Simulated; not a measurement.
Values are calculated unless marked as measured or tabulated.
Species: Pb. Configuration: [Xe] 4f14 5d10 6s1.5 6p2 7s0.5 (fractional occupations, a model configuration).

Level of theory: Dirac Kohn-Sham, AM05, spin-unpolarised, spherical densities, point nucleus; open shells are shared between the two j in proportion to 2j + 1 (a radial shooting solver on a logarithmic mesh with Libxc functionals).

Energy parts (eV):
total: -569194.83
kinetic: 662663.54
electron-nucleus: -1440994.64
Hartree: 219455.11
exchange-correlation: -10318.84

Orbitals (lengths in bohr, moments of r in powers of bohr; <r^-3> diverges for s and p1/2; r(max) is where P^2 peaks):
orbital,occ.,eigenvalue (eV),<r>,r(max),<r^-3>,<r^2>
1s1/2,2,-87919.50,0.01605,0.009842,-,0.0003574
2s1/2,2,-15715.14,0.06692,0.05739,-,0.005367
2p1/2,2,-15092.52,0.05490,0.04199,-,0.003777
2p3/2,4,-12905.23,0.06381,0.04971,23370,0.004959
3s1/2,2,-3773.529,0.1740,0.1615,-,0.03480
3p1/2,2,-3492.670,0.1645,0.1504,-,0.03161
3p3/2,4,-3004.713,0.1808,0.1661,5516,0.03796
3d3/2,4,-2542.980,0.1570,0.1288,968.8,0.02894
3d5/2,6,-2439.081,0.1619,0.1331,790.8,0.03065
4s1/2,2,-855.5541,0.3843,0.3629,-,0.1669
4p1/2,2,-734.1334,0.3854,0.3604,-,0.1692
4p3/2,4,-614.4701,0.4201,0.3922,1357,0.2007
4d3/2,4,-416.6849,0.4247,0.3833,216.4,0.2085
4d5/2,6,-394.3498,0.4359,0.3929,172.5,0.2193
5s1/2,2,-146.4182,0.8538,0.7895,-,0.8172
4f5/2,6,-138.0264,0.4508,0.3472,37.90,0.2435
4f7/2,8,-132.9914,0.4572,0.3517,35.90,0.2504
5p1/2,2,-104.9008,0.9121,0.8275,-,0.9385
5p3/2,4,-82.3914,1.005,0.9052,251.2,1.139
5d3/2,4,-25.2713,1.273,1.054,26.09,1.885
5d5/2,6,-22.6571,1.321,1.087,20.13,2.034
6s1/2,1.5,-14.1342,2.264,1.946,-,5.805
6p1/2,0.666667,-6.3315,2.861,2.332,-,9.456
6p3/2,1.33333,-4.6144,3.298,2.657,17.95,12.62
7s1/2,0.5,-1.2588,7.503,6.329,-,64.22
7p1/2,0,-0.4501,10.92,9.098,-,136.8

The highest occupied level is 7s1/2 at -1.259 eV. Summed over all electrons, <r^2> = 99.47 bohr^2, which gives a Langevin (diamagnetic) susceptibility term of -78.8 x 10^-6 cm^3/mol.

Timing: the calculation behind this took 0.2 s (wall time) on one thread (processor not recorded).
